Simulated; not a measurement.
`N#CC[SeH]` + `B1[SiH2]S1` → `[SeH][SiH]1BS1` + acetonitrile  (formal exchange of groups at the Se–C bond)

Calculated with an electronic-structure code (gas phase, PBE0-D4/def2-TZVP geometries, no zero-point term in ΔE). CBS: MP2 limit from def2 TZ/QZ plus the TZ coupled-cluster correction, frozen cores. This one scheme is used for every species. Functionals use def2-TZVPP. B3LYP here is the variant with VWN-RPA as its local correlation; programs differ in this. For Se outer-core shells are correlated without core-valence functions, which leaves a few kJ/mol of doubt a bond. Scalar relativity is left out up to krypton. Each species was taken in one conformer, which may not be the lowest.

`N#CC[SeH]`:

```xyz
7

N     1.305   -1.394   -1.656
C     0.656   -0.896   -0.848
C    -0.155   -0.258    0.162
Se    0.082    1.694    0.039
H     0.156   -0.597    1.150
H    -1.204   -0.504    0.000
H    -0.840    1.955    1.152
```

`B1[SiH2]S1`:

```xyz
6

B     1.134   -0.004    0.275
Si   -0.726    0.273   -0.174
S     0.370   -1.582    0.078
H     2.236    0.335    0.545
H    -1.796    0.480    0.829
H    -1.217    0.499   -1.553
```

`[SeH][SiH]1BS1`:

Z-matrix (Å, degrees):
```
Si
B 1 1.926
S 1 2.172 2 50.6
Se 1 2.262 2 122.9 3 102.0
H 1 1.479 2 125.2 3 -91.7
H 2 1.184 1 154.9 3 -178.3
H 4 1.470 1 93.1 2 -158.9
```

`CC#N`:

```xyz
6

C    -0.445    0.167    0.108
C     0.878   -0.330   -0.213
N     1.927   -0.724   -0.467
H    -0.574    1.174   -0.291
H    -1.205   -0.484   -0.327
H    -0.582    0.196    1.190
```

```
        level  ΔE (kJ/mol)  difference from CCSD(T)/CBS
    revPBE-D4       -130.4                          3.1
      PBE0-D4       -137.0                         -3.5
     B3LYP-D4       -130.9                          2.6
   r2SCANh-D4       -138.5                         -5.0
      ωB97X-V       -129.7                          3.8
          PBE       -132.6                          0.9
       r2SCAN       -137.3                         -3.8
      LC-ωPBE       -134.1                         -0.6
  HF/def2-SVP       -131.8                          1.7
CCSD/def2-SVP       -127.9                          5.6
  CCSD(T)/CBS       -133.5                            0
```

Problem. What do rigid-rotor, harmonic-oscillator terms from PBE0-D4/def2-TZVP frequencies (298.15 K, 1 bar) make of the CCSD(T)/CBS value? (Estimate.)

Solution. The calculation gave: ΔZPE = +5.8 kJ/mol, ΔH = -126.2 kJ/mol, ΔS = -9 J/(mol·K), ΔG = -123.5 kJ/mol.

Largest T1 diagnostic among the species: 0.017.

Leaving LDA and LC-ωPBE aside and taking each functional with its dispersion term where it has one, the values, not all of them listed here, spread over 12.8 kJ/mol, from r2SCAN0-D4 to BLYP-D4. From BLYP to BHLYP (50 % exact exchange), in def2-TZVPP and without D4, ΔE moves by −6.1 kJ/mol. At CCSD(T), def2-SVP lies +6.0 kJ/mol from the extrapolated value and def2-TZVPP +6.3 kJ/mol.

CCSD(T)/CBS has its own doubt, a few kJ/mol and more with outer-core shells, so smaller differences from it don't rank the levels.

Wall-clock times of runs on species here (6 to 7 atoms): revPBE-D4/def2-TZVPP single point (4 runs), 0.4 to 2.5 s each; PBE-D4/def2-TZVPP single point (4 runs), 0.45 to 3.1 s each; CCSD(T)/def2-SVP single point (4 runs), 0.4 to 4.3 s each; r2SCANh-D4/def2-TZVPP single point (4 runs), 0.8 to 7.5 s each; PBE0-D4/def2-TZVP relaxation (4 runs), 2.1 to 41 s each; PBE0-D4/def2-TZVP vibrational analysis (4 runs), 12 s to 2.3 min each. They ran on 2 to 4 threads of various Arm Neoverse and Intel Xeon processors. The hosts were shared with other jobs. The program was a development build.
